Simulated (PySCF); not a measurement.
C2H10BN, charge +1, doublet, geometry from GFN2-xTB (a state made from the parent by changing its charge; the spin is typed, not shown lowest); PySCF with HSE06/STO-3G.

Here is a job for PySCF.
```python
from pyscf import gto, scf, dft

mol = gto.Mole()
mol.atom = '''
    B     1.27329381    0.22289074    0.81564376
    H     1.85310772   -0.71809117    1.21289129
    H     1.95873847    0.84540430    0.03884149
    H     1.21768215    1.24384382    1.45714512
    C    -0.02546032   -1.08672948   -0.87067591
    N    -0.14078104   -0.15794898    0.27480478
    C    -0.99920290    0.98803570   -0.08092066
    H    -1.01248517   -1.40664584   -1.20433416
    H     0.47539014   -0.58970878   -1.69931072
    H     0.55094220   -1.96584426   -0.59151876
    H    -0.61907518   -0.67330121    1.01956030
    H    -1.97457455    0.64664234   -0.42664603
    H    -0.53486279    1.56473490   -0.87874997
    H    -1.14788538    1.63631765    0.77984863
'''
mol.basis = 'sto-3g'
mol.charge = 1
mol.spin = 1
mol.verbose = 5
mol.build()

mf = dft.UKS(mol)
mf.xc = 'hse06'
mf.kernel()
```

The log (banner, timings and long lists left out):

```
PySCF version 2.14.0

[INPUT] verbose = 5
[INPUT] max_memory = 4000
[INPUT] num. atoms = 14
[INPUT] num. electrons = 33
[INPUT] charge = 1
[INPUT] spin (= nelec alpha-beta = 2S) = 1
[INPUT] symmetry False subgroup None
[INPUT] Mole.unit = angstrom
[INPUT] Symbol           X                Y                Z      unit          X                Y                Z       unit  Magmom
[...]
[INPUT] ---------------- BASIS SET ----------------
[INPUT] l, kappa, [nprim/nctr], expnt,             c_1 c_2 ...
[INPUT] N
[...]
                                18.052312         0.53532814
                                4.8856602         0.44463454
[...]
                                0.8784966         0.39951283
                                0.2857144         0.70011547
[...]
                                0.8784966         0.60768372
                                0.2857144         0.39195739
[INPUT] B
[...]
                                8.8873622         0.53532814
                                2.405267          0.44463454
[...]
                                0.5198205         0.39951283
                                0.1690618         0.70011547
[...]
                                0.5198205         0.60768372
                                0.1690618         0.39195739
[INPUT] H
[...]
                                0.62391373        0.53532814
                                0.1688554         0.44463454
[INPUT] C
[...]
                                13.045096         0.53532814
                                3.5305122         0.44463454
[...]
                                0.6834831         0.39951283
                                0.2222899         0.70011547
[...]
                                0.6834831         0.60768372
                                0.2222899         0.39195739

nuclear repulsion = 136.832902503068
number of shells = 22
number of NR pGTOs = 90
number of NR cGTOs = 30
basis = sto-3g
ecp = {}

******** <class 'pyscf.dft.uks.UKS'> ********
method = UKS
initial guess = minao
damping factor = 0
level_shift factor = 0
DIIS = <class 'pyscf.scf.diis.CDIIS'>
diis_start_cycle = 1
diis_space = 8
diis_damp = 0
SCF conv_tol = 1e-09
SCF conv_tol_grad = None
SCF max_cycles = 50
direct_scf = True
direct_scf_tol = 1e-13
number electrons alpha = 17  beta = 16
XC library pyscf.dft.libxc version 7.1.2
    S. Lehtola, C. Steigemann, M. J. T. Oliveira, and M. A. L. Marques,  SoftwareX 7, 1–5 (2018)
XC functionals = hse06
    J. Heyd, G. E. Scuseria, and M. Ernzerhof,  J. Chem. Phys. 118, 8207 (2003)
    J. Heyd, G. E. Scuseria, and M. Ernzerhof,  J. Chem. Phys. 124, 219906 (2006)
    A. V. Krukau, O. A. Vydrov, A. F. Izmaylov, and G. E. Scuseria,  J. Chem. Phys. 125, 224106 (2006)
radial grids:
    Treutler-Ahlrichs [JCP 102, 346 (1995); DOI:10.1063/1.469408] (M4) radial grids

becke partition: Becke, JCP 88, 2547 (1988); DOI:10.1063/1.454033
pruning grids: <function nwchem_prune>
grids dens level: 3
symmetrized grids: False
atomic radii adjust function: <function treutler_atomic_radii_adjust>
small_rho_cutoff = 0
Set gradient conv threshold to 3.16228e-05
atom B rad-grids = 75, ang-grids = [ 50  50  50  50  50  50  50  50  50  50  50  50  50  50  50  50  50  50
  50  50  50  50  50  86  86  86  86  86  86  86  86  86 266 266 266 266
 266 266 266 302 302 302 302 302 302 302 302 302 302 302 302 302 302 302
 302 302 302 302 266 266 266 266 266 266 266 266 266 266 266 266 266 266
 266 266 266]
atom H rad-grids = 50, ang-grids = [ 50  50  50  50  50  50  50  50  50  50  50  50  50  50  50  86  86  86
  86 266 266 266 266 266 302 302 302 302 302 302 302 302 302 302 302 302
 302 266 266 266 266 266 266 266 266 266 266 266 266 266]
atom C rad-grids = 75, ang-grids = [ 50  50  50  50  50  50  50  50  50  50  50  50  50  50  50  50  50  50
  50  50  50  50  86  86  86  86  86  86  86  86  86  86 266 266 266 266
 266 266 302 302 302 302 302 302 302 302 302 302 302 302 302 302 302 302
[...]
  -0.52602389  -0.40733304   0.05193216   0.07668555   0.08643132
   0.11665831   0.17378801   0.22602414   0.23683202   0.24777914
   0.25756525   0.2597709    0.2899012    0.3260555    0.34279389]
multiplicity <S^2> = 0.75277116  2S+1 = 2.0027692
nelec by numeric integration = [16.99997653 15.99997746]
E1 = -476.31950833989083  E2 = 180.09900027399928  Ecoul = 205.1274556844528  Exc = -25.02845541045351
cycle= 8 E= -159.387605562823  delta_E= -2.17e-08  |g|= 3.64e-05  |ddm|= 0.000328
  alpha mo_energy =
[-14.58262853 -10.31100752 -10.30857209  -6.84380302  -1.2034977
  -0.92776896  -0.87785264  -0.80833865  -0.73066043  -0.68187291
  -0.67066526  -0.59414983  -0.58785574  -0.56872021  -0.56350862
  -0.54801112  -0.53221233   0.04845682   0.05222087   0.0845891
   0.10926755   0.12243771   0.22366569   0.23205241   0.24596921
   0.25676144   0.25754929   0.2884091    0.29938674   0.31691521]
  beta  mo_energy =
[-14.58274145 -10.31071672 -10.30855767  -6.83897655  -1.20232629
  -0.9269825   -0.87543266  -0.78284637  -0.72137513  -0.67374375
  -0.64859661  -0.59251883  -0.58478733  -0.56808626  -0.55507198
  -0.52601953  -0.40732914   0.05193589   0.0766878    0.08643436
   0.11666399   0.17379335   0.22602509   0.23683464   0.24778089
   0.25756564   0.25977068   0.28990159   0.32605879   0.3427999 ]
multiplicity <S^2> = 0.75277039  2S+1 = 2.0027685
nelec by numeric integration = [16.99997653 15.99997746]
E1 = -476.319469482316  E2 = 180.09896141169068  Ecoul = 205.12741512789506  Exc = -25.028453716204375
cycle= 9 E= -159.387605567557  delta_E= -4.73e-09  |g|= 1.11e-05  |ddm|= 0.000199
  alpha mo_energy =
[-14.5826292  -10.31100048 -10.30857806  -6.84380439  -1.20349854
  -0.9277686   -0.87785285  -0.80833913  -0.73066009  -0.68187206
  -0.67066552  -0.59414924  -0.58785624  -0.56871952  -0.56350991
  -0.54800588  -0.53221836   0.04845655   0.05222103   0.08458762
   0.10926651   0.12243754   0.22366647   0.23205291   0.24596912
   0.25676304   0.25754908   0.28840983   0.2993873    0.31691132]
  beta  mo_energy =
[-14.5827423  -10.3107096  -10.3085635   -6.83897766  -1.20232742
  -0.92698221  -0.87543275  -0.78284718  -0.72137528  -0.67374378
  -0.64859646  -0.59251839  -0.5847876   -0.56808568  -0.5550715
  -0.5260219   -0.40732908   0.05193554   0.07668736   0.08643306
   0.11666326   0.17379347   0.22602566   0.23683453   0.24778113
   0.2575668    0.2597711    0.28990246   0.3260555    0.34280066]
multiplicity <S^2> = 0.75277016  2S+1 = 2.0027682
nelec by numeric integration = [16.99997653 15.99997746]
E1 = -476.319477766814  E2 = 180.0989696957255  Ecoul = 205.1274227319245  Exc = -25.028453036199014
cycle= 10 E= -159.38760556802  delta_E= -4.63e-10  |g|= 4.7e-06  |ddm|= 6.39e-05
  alpha mo_energy =
[-14.58262883 -10.31100519 -10.30857219  -6.84380373  -1.2034979
  -0.92776822  -0.8778525   -0.80833839  -0.73065979  -0.68187149
  -0.67066517  -0.59414902  -0.58785601  -0.56871931  -0.56350969
  -0.54800513  -0.53221919   0.04845699   0.05222148   0.08458842
   0.10926716   0.12243793   0.22366642   0.23205304   0.24596968
   0.25676305   0.25754933   0.28841      0.29938773   0.31691086]
  beta  mo_energy =
[-14.58274189 -10.31071432 -10.30855766  -6.83897689  -1.20232675
  -0.92698186  -0.87543244  -0.78284655  -0.7213749   -0.67374355
  -0.64859617  -0.59251836  -0.58478721  -0.56808554  -0.55507142
  -0.52602196  -0.40732867   0.05193613   0.07668755   0.08643378
   0.11666402   0.17379395   0.22602543   0.23683513   0.24778143
   0.25756678   0.2597713    0.28990243   0.32605522   0.34280123]
multiplicity <S^2> = 0.75277014  2S+1 = 2.0027682
nelec by numeric integration = [16.99997653 15.99997746]
E1 = -476.3194702501247  E2 = 180.09896217900155  Ecoul = 205.12741461204783  Exc = -25.02845243304627
Extra cycle  E= -159.387605568055  delta_E= -3.47e-11  |g|= 3.48e-06  |ddm|= 1.68e-05
converged SCF energy = -159.387605568055  <S^2> = 0.75277014  2S+1 = 2.0027682
```
